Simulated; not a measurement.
Results of a calculation; reference values are marked as such.
Kinetic energies: the exact non-interacting value of the Kohn-Sham orbitals and orbital-free approximations, as 100 (|E| - |E exact|)/|E exact|, negative where the magnitude is too small. Species: No [Rn] 5f14 7s2; Zn [Ar] 3d10 4s2. Code: a radial shooting solver on a logarithmic mesh with Libxc functionals. Model: non-relativistic Kohn-Sham, exchange-only PBE, spin-polarised, spherical densities, point nucleus. Every spin shell is full or empty, so the densities are truly spherical. Functionals are evaluated on that one density, not self-consistently.

functional            No       Zn
exact (hartree)  32788.0  1777.78
Thomas-Fermi       -4.26    -6.36
von Weizsacker    -67.39   -50.65
TF + vW           +28.35   +42.99
TF + vW/9          -0.63    -0.87
TF + vW/5          +2.26    +3.51
LC94               +0.04    -0.11
APBEK              +0.06    -0.02
revAPBEK           +0.18    +0.22
Perdew 92          -0.63    -0.86
Thakkar            -0.84    -0.55
Pearson            -0.76    -1.29
LKT               +14.53   +23.33
PG1               +11.30   +18.47
DePristo-Kress     -0.20    -0.19
Ernzerhof          -0.45    -0.49

Timing: of two timed runs behind this, the shorter needed 0.4 s of wall time and the longer 0.77 s, on one thread (processor not recorded).
